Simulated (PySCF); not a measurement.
Y (SMILES [Y]), doublet (typed; the unrestricted solution is spin-contaminated) (core potentials on Y).

Input for PySCF:
```python
from pyscf import gto, scf, dft

mol = gto.M(
    atom='''
Y     0.000000    0.000000    0.000000
''',
    basis='def2-svp',
    ecp={'Y': 'def2-svp'},
    charge=0,
    spin=1,
    verbose=4,
)

mf = dft.UKS(mol)
mf.xc = 'pbe'
mf.kernel()
```

Q: What does this run give for the HOMO energy, number of basis functions, total energy?

A: 
* **HOMO energy**: -2.91 eV
* **number of basis functions**: 31
* **total energy**: -38.2099 Eh

These values belong to the state on which the SCF converged, which isn't shown to be the lowest.
